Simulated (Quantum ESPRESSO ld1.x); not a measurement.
Problem. Po66+, 18 electrons, occupied as [Ar]. Calculated with ld1.x of Quantum ESPRESSO 7.5: Dirac Kohn-Sham, BLYP, spin-unpolarised, spherical densities, point nucleus.

Spin-orbit splittings of the eigenvalues, e(l+1/2) - e(l-1/2), with zeta = 2 splitting/(2l+1) and mean radii in bohr:

shell  occ.  splitting (eV)  zeta (eV)  <r> j=l-1/2  <r> j=l+1/2
2p        6               ?          ?      0.05247      0.06139
3p        6           654.7      436.4       0.1478       0.1615

Estimate the 2p splitting.

Solution. 2496 eV (zeta = 1664 eV).

Cost: the run behind this took 1 s on one thread (processor not recorded).
